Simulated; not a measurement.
Relaxation of Sm(CH2SiH3)3 (C3H15Si3Sm) with UKS PBE0-D4/def2-SVP.

```sh
$ dft run in.yaml --threads 4 --pin off --events-out ev --progress --plain --max-ram 6963MiB
```

```yaml
crystal:
  periodic: [false, false, false]
  atoms:
    - {symbol: Sm, position_ang: [-0.025830, -0.045920, 0.210950]}
    - {symbol: C, position_ang: [2.502500, -0.124050, 0.460550]}
    - {symbol: Si, position_ang: [3.212140, 0.390600, -1.198880]}
    - {symbol: H, position_ang: [2.860980, 0.564260, 1.243010]}
    - {symbol: H, position_ang: [2.877940, -1.125890, 0.722150]}
    - {symbol: H, position_ang: [2.688470, -0.526300, -2.255890]}
    - {symbol: H, position_ang: [2.755830, 1.772480, -1.518930]}
    - {symbol: H, position_ang: [4.674750, 0.403000, -1.359980]}
    - {symbol: C, position_ang: [-1.262160, 2.155640, -0.017220]}
    - {symbol: Si, position_ang: [-1.572050, 2.601540, 1.779410]}
    - {symbol: H, position_ang: [-0.676620, 2.952260, -0.500950]}
    - {symbol: H, position_ang: [-2.220480, 2.091380, -0.554600]}
    - {symbol: H, position_ang: [-2.356170, 1.499950, 2.423710]}
    - {symbol: H, position_ang: [-0.257980, 2.684080, 2.491650]}
    - {symbol: H, position_ang: [-2.289050, 3.846290, 2.097170]}
    - {symbol: C, position_ang: [-1.262390, -2.243710, 0.495570]}
    - {symbol: Si, position_ang: [-1.627620, -2.844960, -1.244530]}
    - {symbol: H, position_ang: [-0.671630, -3.004480, 1.029940]}
    - {symbol: H, position_ang: [-2.206140, -2.121940, 1.050870]}
    - {symbol: H, position_ang: [-2.449920, -1.814550, -1.945470]}
    - {symbol: H, position_ang: [-0.348760, -2.991040, -1.996600]}
    - {symbol: H, position_ang: [-2.345790, -4.118640, -1.411950]}
basis:
  gaussian: {orbitals: def2-SVP}
magnetization: {spin_polarized: true, initial_magnetization: 5}
hamiltonian: {xc: pbe0, dispersion: d4}
scf: {lower_state_search: "off"}
output: {orbitals: {seedname: orbitals}}
relax: {f_tol: 0.03, max_steps: 70}
```

Hardware: 4 threads of AMD EPYC 9R45 on a shared host. Wall time 5.1 min, peak host memory 1.6 GiB.

Positions (Å) and forces (eV/Å) at steps 1, 2, 3, 4, 5, 6, 7, 8, 9, 10, 11, 12, 13 of 25:

```xyz
22
step=1 energy=-44866.5733 eV
Sm   -0.026   -0.046    0.211    0.168   -0.247    0.121
C     2.502   -0.124    0.461   -0.186    0.355   -0.533
Si    3.212    0.391   -1.199   -0.427   -0.119    0.619
H     2.861    0.564    1.243   -0.058    0.178    0.099
H     2.878   -1.126    0.722   -0.173   -0.249    0.037
H     2.688   -0.526   -2.256   -0.154   -0.074   -0.197
H     2.756    1.772   -1.519   -0.153    0.190   -0.133
H     4.675    0.403   -1.360    0.552   -0.046   -0.005
C    -1.262    2.156   -0.017    0.240   -0.466    0.669
Si   -1.572    2.602    1.779    0.132   -0.243   -0.863
H    -0.677    2.952   -0.501    0.227    0.080   -0.051
H    -2.220    2.091   -0.555   -0.188   -0.147   -0.058
H    -2.356    1.500    2.424   -0.004   -0.195    0.140
H    -0.258    2.684    2.492    0.178   -0.095    0.151
H    -2.289    3.846    2.097   -0.263    0.473    0.132
C    -1.262   -2.244    0.496   -0.066    0.268   -0.571
Si   -1.628   -2.845   -1.245    0.113    0.410    0.649
H    -0.672   -3.004    1.030    0.268    0.028    0.096
H    -2.206   -2.122    1.051   -0.148    0.130    0.041
H    -2.450   -1.815   -1.945   -0.040    0.187   -0.171
H    -0.349   -2.991   -1.997    0.234    0.065   -0.175
H    -2.346   -4.119   -1.412   -0.252   -0.480    0.003
22
step=2 energy=-44866.7610 eV
Sm    0.033   -0.134    0.268   -0.407    0.557   -0.100
C     2.421   -0.052    0.440    0.524   -0.105   -0.149
Si    3.189    0.415   -1.196   -0.251    0.002    0.248
H     2.784    0.618    1.241   -0.049    0.039    0.005
H     2.688   -1.096    0.720    0.034    0.100   -0.028
H     2.648   -0.495   -2.265   -0.035   -0.048   -0.036
H     2.724    1.794   -1.560    0.036    0.054   -0.043
H     4.677    0.392   -1.328    0.105   -0.025    0.028
C    -1.181    2.007    0.017   -0.060    0.107    0.335
Si   -1.552    2.565    1.761    0.219   -0.388   -0.339
H    -0.578    2.786   -0.489    0.102   -0.054   -0.026
H    -2.133    1.920   -0.541   -0.002   -0.126   -0.030
H    -2.319    1.462    2.441   -0.059   -0.011    0.081
H    -0.246    2.633    2.507    0.049    0.038    0.088
H    -2.280    3.837    2.054   -0.057    0.109   -0.053
C    -1.276   -2.141    0.466   -0.111   -0.466   -0.146
Si   -1.637   -2.809   -1.241    0.019    0.250    0.263
H    -0.608   -2.833    1.024   -0.072   -0.007   -0.039
H    -2.215   -2.035    1.040    0.006    0.081   -0.004
H    -2.441   -1.781   -1.984   -0.041   -0.013   -0.056
H    -0.348   -2.940   -2.003    0.093    0.004   -0.026
H    -2.350   -4.114   -1.374   -0.042   -0.100    0.027
22
step=3 energy=-44866.8114 eV
Sm    0.020   -0.120    0.258    0.020   -0.034   -0.041
C     2.439   -0.028    0.441    0.241    0.005   -0.025
Si    3.193    0.441   -1.196   -0.122   -0.024    0.184
H     2.748    0.688    1.228   -0.027   -0.033   -0.050
H     2.763   -1.047    0.750   -0.035    0.135   -0.042
H     2.648   -0.476   -2.260   -0.006   -0.012   -0.028
H     2.740    1.823   -1.572    0.019    0.014   -0.019
H     4.685    0.408   -1.318    0.037   -0.012   -0.010
C    -1.164    1.981    0.016   -0.106    0.152    0.174
Si   -1.525    2.521    1.760    0.047   -0.078   -0.172
H    -0.548    2.743   -0.501    0.017   -0.046    0.023
H    -2.109    1.861   -0.550    0.028   -0.032    0.026
H    -2.302    1.430    2.455   -0.003   -0.009    0.002
H    -0.223    2.602    2.520    0.012   -0.003    0.004
H    -2.255    3.802    2.030   -0.010    0.023   -0.024
C    -1.302   -2.149    0.465   -0.135   -0.201   -0.016
Si   -1.662   -2.804   -1.239    0.024    0.115    0.189
H    -0.694   -2.878    1.048   -0.086    0.101   -0.082
H    -2.246   -1.962    1.016    0.077   -0.006   -0.043
H    -2.469   -1.785   -1.996   -0.013   -0.010   -0.018
H    -0.365   -2.935   -1.994    0.027   -0.008   -0.024
H    -2.373   -4.116   -1.362   -0.008   -0.037   -0.008
22
step=4 energy=-44866.8286 eV
Sm    0.039   -0.150    0.242    0.070   -0.122   -0.018
C     2.475    0.014    0.444    0.079    0.040    0.081
Si    3.216    0.473   -1.192   -0.020    0.017    0.046
H     2.752    0.759    1.218   -0.043   -0.070   -0.069
H     2.831   -0.985    0.774   -0.038    0.092   -0.024
H     2.668   -0.448   -2.255   -0.011   -0.003   -0.013
H     2.777    1.857   -1.580    0.006   -0.010   -0.004
H     4.710    0.428   -1.318    0.008   -0.013   -0.013
C    -1.150    1.945    0.028   -0.033    0.045    0.015
Si   -1.510    2.492    1.759    0.001   -0.007   -0.023
H    -0.520    2.690   -0.497   -0.015   -0.020    0.016
H    -2.089    1.810   -0.544    0.031    0.001    0.021
H    -2.294    1.408    2.459    0.003    0.015   -0.001
H    -0.210    2.579    2.522   -0.011    0.002   -0.003
H    -2.241    3.780    2.004    0.005   -0.004   -0.001
C    -1.353   -2.154    0.463   -0.101   -0.044    0.067
Si   -1.704   -2.808   -1.236   -0.020    0.029    0.046
H    -0.775   -2.893    1.058   -0.054    0.080   -0.048
H    -2.299   -1.931    1.000    0.117   -0.007   -0.050
H    -2.514   -1.800   -2.004    0.006   -0.011   -0.002
H    -0.402   -2.940   -1.987    0.013    0.004   -0.013
H    -2.407   -4.127   -1.356    0.007   -0.012   -0.010
22
step=5 energy=-44866.8409 eV
Sm    0.074   -0.213    0.203    0.080   -0.069   -0.009
C     2.507    0.074    0.451    0.014    0.040    0.156
Si    3.240    0.516   -1.188    0.051    0.040   -0.043
H     2.731    0.855    1.207   -0.052   -0.108   -0.088
H     2.903   -0.897    0.816   -0.040    0.078   -0.016
H     2.678   -0.409   -2.243   -0.019   -0.003   -0.002
H     2.816    1.900   -1.592    0.001   -0.023    0.009
H     4.734    0.446   -1.325   -0.025   -0.009   -0.011
C    -1.117    1.888    0.044    0.027   -0.063   -0.073
Si   -1.485    2.455    1.760   -0.018    0.036    0.101
H    -0.482    2.622   -0.491   -0.026    0.000    0.012
H    -2.050    1.736   -0.533    0.008    0.028    0.009
H    -2.283    1.391    2.474    0.013    0.021   -0.014
H    -0.191    2.558    2.534   -0.025   -0.001   -0.013
H    -2.213    3.751    1.975    0.010   -0.014   -0.010
C    -1.413   -2.158    0.455   -0.097    0.024    0.119
Si   -1.757   -2.819   -1.236   -0.045   -0.034   -0.050
H    -0.881   -2.909    1.076   -0.032    0.069   -0.028
H    -2.352   -1.868    0.972    0.135   -0.026   -0.054
H    -2.569   -1.825   -2.020    0.012   -0.010    0.015
H    -0.448   -2.945   -1.983    0.008    0.010   -0.004
H    -2.441   -4.150   -1.356    0.020    0.015   -0.007
22
step=6 energy=-44866.8499 eV
Sm    0.117   -0.268    0.142   -0.011   -0.039    0.000
C     2.532    0.115    0.465    0.049    0.043    0.166
Si    3.253    0.542   -1.183    0.062    0.029   -0.012
H     2.701    0.928    1.203   -0.041   -0.133   -0.100
H     2.965   -0.827    0.864   -0.060    0.097   -0.027
H     2.654   -0.380   -2.224   -0.028   -0.004   -0.005
H     2.845    1.928   -1.591   -0.002   -0.017    0.007
H     4.742    0.438   -1.346   -0.040   -0.010   -0.015
C    -1.092    1.829    0.055    0.069   -0.102   -0.075
Si   -1.464    2.419    1.764   -0.030    0.031    0.101
H    -0.455    2.557   -0.483   -0.016    0.033    0.003
H    -2.025    1.681   -0.523   -0.002    0.018    0.006
H    -2.280    1.378    2.490    0.017    0.026   -0.014
H    -0.179    2.538    2.546   -0.022   -0.004   -0.014
H    -2.188    3.724    1.940    0.013   -0.018   -0.010
C    -1.456   -2.146    0.448   -0.072    0.025    0.100
Si   -1.793   -2.820   -1.239   -0.048   -0.027   -0.022
H    -0.951   -2.896    1.090   -0.024    0.053   -0.021
H    -2.383   -1.805    0.951    0.139   -0.028   -0.058
H    -2.620   -1.844   -2.028    0.011   -0.011    0.009
H    -0.478   -2.922   -1.982    0.012    0.017   -0.008
H    -2.444   -4.168   -1.358    0.025    0.021   -0.009
22
step=7 energy=-44866.8638 eV
Sm    0.170   -0.367    0.026    0.053    0.086    0.045
C     2.543    0.191    0.511    0.091    0.021    0.183
Si    3.235    0.586   -1.158    0.065    0.004    0.040
H     2.645    1.040    1.223   -0.063   -0.240   -0.171
H     3.010   -0.718    0.953   -0.091    0.164   -0.060
H     2.522   -0.307   -2.169   -0.034    0.014    0.032
H     2.880    1.986   -1.561    0.017   -0.026   -0.004
H     4.708    0.378   -1.402   -0.153   -0.006   -0.003
C    -1.020    1.746    0.058    0.069   -0.136   -0.058
Si   -1.407    2.367    1.758   -0.025    0.044    0.044
H    -0.398    2.486   -0.483    0.009    0.011    0.004
H    -1.955    1.601   -0.516   -0.044    0.020   -0.008
H    -2.254    1.365    2.499    0.020    0.012   -0.021
H    -0.138    2.508    2.558   -0.017   -0.003   -0.010
H    -2.123    3.687    1.869    0.026   -0.048   -0.006
C    -1.508   -2.145    0.439   -0.101    0.035    0.113
Si   -1.835   -2.831   -1.244   -0.054   -0.019    0.010
H    -1.046   -2.894    1.115   -0.028    0.075   -0.041
H    -2.413   -1.721    0.923    0.189   -0.085   -0.098
H    -2.710   -1.894   -2.027    0.013   -0.027    0.012
H    -0.511   -2.843   -1.994   -0.001    0.027    0.003
H    -2.396   -4.220   -1.380    0.059    0.076   -0.005
22
step=8 energy=-44866.8966 eV
Sm    0.225   -0.413   -0.029   -0.058    0.050    0.031
C     2.555    0.219    0.566    0.109    0.006    0.089
Si    3.190    0.598   -1.127    0.147   -0.036    0.045
H     2.607    1.088    1.255   -0.033   -0.200   -0.132
H     3.055   -0.659    1.029   -0.091    0.155   -0.066
H     2.350   -0.252   -2.097   -0.017    0.051    0.084
H     2.892    2.015   -1.519    0.018   -0.059   -0.005
H     4.632    0.287   -1.473   -0.302    0.014    0.026
C    -0.987    1.679    0.031    0.042   -0.064   -0.035
Si   -1.370    2.316    1.732   -0.044    0.035    0.000
H    -0.362    2.421   -0.505    0.015    0.022   -0.006
H    -1.931    1.561   -0.538    0.012   -0.016    0.009
H    -2.227    1.332    2.483    0.017    0.008   -0.024
H    -0.107    2.465    2.538    0.007   -0.011   -0.017
H    -2.078    3.643    1.816    0.027   -0.054   -0.006
C    -1.522   -2.118    0.442   -0.044    0.012    0.073
Si   -1.840   -2.801   -1.241   -0.055   -0.021    0.002
H    -1.071   -2.861    1.130   -0.029    0.045   -0.036
H    -2.417   -1.668    0.919    0.171   -0.064   -0.085
H    -2.775   -1.909   -2.010    0.043   -0.059    0.031
H    -0.516   -2.713   -2.003   -0.026    0.038    0.022
H    -2.301   -4.228   -1.399    0.089    0.149    0.000
22
step=9 energy=-44866.9475 eV
Sm    0.240   -0.434   -0.059    0.024    0.068    0.010
C     2.541    0.223    0.611    0.077   -0.021   -0.031
Si    3.130    0.597   -1.094    0.129   -0.090    0.002
H     2.576    1.095    1.288   -0.033   -0.075   -0.027
H     3.060   -0.638    1.076   -0.032    0.066   -0.027
H     2.174   -0.206   -2.016    0.008    0.059    0.066
H     2.887    2.023   -1.489    0.018   -0.064    0.005
H     4.520    0.187   -1.534   -0.320    0.034    0.053
C    -0.951    1.657   -0.003   -0.015    0.011   -0.026
Si   -1.341    2.288    1.700    0.008   -0.008    0.002
H    -0.340    2.412   -0.537    0.006   -0.024   -0.006
H    -1.897    1.528   -0.566    0.012   -0.005   -0.010
H    -2.198    1.302    2.447    0.007   -0.001   -0.024
H    -0.079    2.432    2.506   -0.001    0.005   -0.010
H    -2.050    3.612    1.785    0.013   -0.022   -0.010
C    -1.504   -2.109    0.459    0.017   -0.038    0.009
Si   -1.816   -2.762   -1.233   -0.071   -0.074    0.003
H    -1.076   -2.865    1.145   -0.016    0.022   -0.027
H    -2.387   -1.641    0.928    0.039   -0.015   -0.017
H    -2.800   -1.910   -1.984    0.057   -0.042    0.040
H    -0.498   -2.582   -2.003   -0.026    0.061    0.029
H    -2.190   -4.209   -1.428    0.098    0.154   -0.005
22
step=10 energy=-44867.0008 eV
Sm    0.259   -0.427   -0.086   -0.249   -0.107    0.065
C     2.536    0.198    0.656    0.040   -0.060   -0.098
Si    3.060    0.573   -1.062    0.246   -0.038   -0.076
H     2.541    1.075    1.323   -0.013   -0.003   -0.001
H     3.090   -0.639    1.118   -0.021    0.026   -0.013
H     2.004   -0.167   -1.950    0.048    0.069    0.086
H     2.879    2.007   -1.455   -0.011   -0.049    0.004
H     4.380    0.073   -1.599   -0.253    0.023    0.063
C    -0.943    1.645   -0.043    0.017    0.031    0.001
Si   -1.322    2.266    1.666   -0.028    0.001   -0.009
H    -0.321    2.393   -0.575   -0.002   -0.001   -0.020
H    -1.889    1.522   -0.607    0.031   -0.012   -0.003
H    -2.179    1.275    2.405    0.016    0.001   -0.011
H    -0.059    2.414    2.472    0.004   -0.019   -0.024
H    -2.030    3.588    1.756   -0.004    0.006   -0.007
C    -1.479   -2.101    0.487    0.067   -0.044   -0.013
Si   -1.782   -2.715   -1.217    0.034   -0.011   -0.011
H    -1.064   -2.874    1.161   -0.005    0.011   -0.003
H    -2.362   -1.636    0.955    0.006    0.011    0.016
H    -2.812   -1.901   -1.944    0.014   -0.055    0.029
H    -0.478   -2.390   -1.986   -0.031    0.034    0.032
H    -2.030   -4.180   -1.476    0.093    0.186   -0.008
22
step=11 energy=-44867.0349 eV
Sm    0.200   -0.450   -0.032    0.443    0.211   -0.110
C     2.516    0.167    0.648    0.025   -0.039    0.121
Si    3.051    0.563   -1.056   -0.326   -0.209   -0.221
H     2.493    1.043    1.317    0.021   -0.019    0.029
H     3.084   -0.656    1.116   -0.010    0.020    0.020
H     1.921   -0.112   -1.912    0.076    0.048   -0.014
H     2.898    1.999   -1.445    0.101   -0.012    0.021
H     4.302   -0.028   -1.647   -0.124    0.079    0.102
C    -0.936    1.652   -0.074   -0.047    0.044    0.042
Si   -1.318    2.265    1.638    0.009    0.036   -0.069
H    -0.304    2.390   -0.606   -0.005   -0.033   -0.002
H    -1.877    1.523   -0.643   -0.001    0.011   -0.015
H    -2.165    1.261    2.371   -0.012   -0.005   -0.001
H    -0.050    2.397    2.436    0.001    0.001   -0.005
H    -2.026    3.585    1.737   -0.012    0.006    0.023
C    -1.480   -2.125    0.541   -0.060   -0.184   -0.041
Si   -1.735   -2.659   -1.196   -0.110   -0.229   -0.079
H    -1.073   -2.919    1.193   -0.014    0.002   -0.006
H    -2.372   -1.673    1.006   -0.018   -0.011   -0.004
H    -2.826   -1.900   -1.895    0.072   -0.033    0.031
H    -0.446   -2.198   -1.950   -0.116    0.053    0.143
H    -1.855   -4.125   -1.545    0.106    0.265    0.034
22
step=12 energy=-44867.0776 eV
Sm    0.203   -0.444   -0.044    0.080    0.182    0.122
C     2.508    0.138    0.668   -0.047   -0.069   -0.047
Si    2.984    0.518   -1.058    0.131    0.073   -0.080
H     2.505    1.021    1.331   -0.012   -0.035   -0.041
H     3.087   -0.680    1.128   -0.012    0.005   -0.017
H     1.826   -0.095   -1.926    0.092    0.052    0.104
H     2.930    1.972   -1.420   -0.022   -0.085   -0.011
H     4.213   -0.100   -1.656   -0.113   -0.015    0.019
C    -0.937    1.657   -0.092   -0.039    0.022    0.025
Si   -1.323    2.276    1.615    0.045   -0.037   -0.008
H    -0.298    2.385   -0.629   -0.001   -0.015   -0.009
H    -1.874    1.524   -0.667   -0.007    0.004   -0.030
H    -2.162    1.267    2.348   -0.026    0.007   -0.008
H    -0.050    2.396    2.408   -0.005    0.033    0.000
H    -2.032    3.595    1.728   -0.001    0.005   -0.002
C    -1.467   -2.140    0.567   -0.074   -0.191   -0.055
Si   -1.713   -2.627   -1.182    0.006   -0.201   -0.043
H    -1.058   -2.948    1.200   -0.008    0.020   -0.006
H    -2.364   -1.705    1.038    0.018    0.000   -0.001
H    -2.847   -1.916   -1.860    0.081   -0.067    0.014
H    -0.450   -2.014   -1.890   -0.135   -0.035    0.008
H    -1.679   -4.081   -1.606    0.048    0.347    0.066
22
step=13 energy=-44867.1178 eV
Sm    0.189   -0.396    0.013    0.050   -0.030    0.029
C     2.521    0.089    0.664    0.020    0.025    0.005
Si    2.982    0.466   -1.067    0.017   -0.011   -0.016
H     2.568    0.972    1.323    0.003   -0.019    0.016
H     3.080   -0.750    1.111   -0.007    0.006   -0.009
H     1.768   -0.076   -1.890    0.025    0.015   -0.002
H     2.991    1.917   -1.428    0.005   -0.023   -0.002
H     4.146   -0.227   -1.699   -0.027   -0.021   -0.013
C    -0.968    1.688   -0.078   -0.014    0.033   -0.010
Si   -1.368    2.321    1.617    0.006    0.010   -0.060
H    -0.324    2.402   -0.628    0.005    0.009    0.015
H    -1.890    1.528   -0.671   -0.023    0.012    0.016
H    -2.202    1.307    2.349   -0.023    0.008    0.014
H    -0.102    2.469    2.417    0.000    0.010   -0.003
H    -2.091    3.633    1.705   -0.020    0.021    0.030
C    -1.429   -2.173    0.577   -0.012   -0.040    0.007
Si   -1.670   -2.596   -1.184   -0.006   -0.046   -0.002
H    -1.014   -2.991    1.191   -0.013    0.011   -0.017
H    -2.326   -1.750    1.060    0.003   -0.016    0.005
H    -2.869   -1.977   -1.832    0.009   -0.024   -0.001
H    -0.493   -1.848   -1.898   -0.032    0.005    0.003
H    -1.499   -4.008   -1.653    0.033    0.067   -0.006
```

In the def2 sets Sm takes a core potential; there is no spin–orbit coupling. With an open 4f shell the SCF may have ended on a state above the lowest.
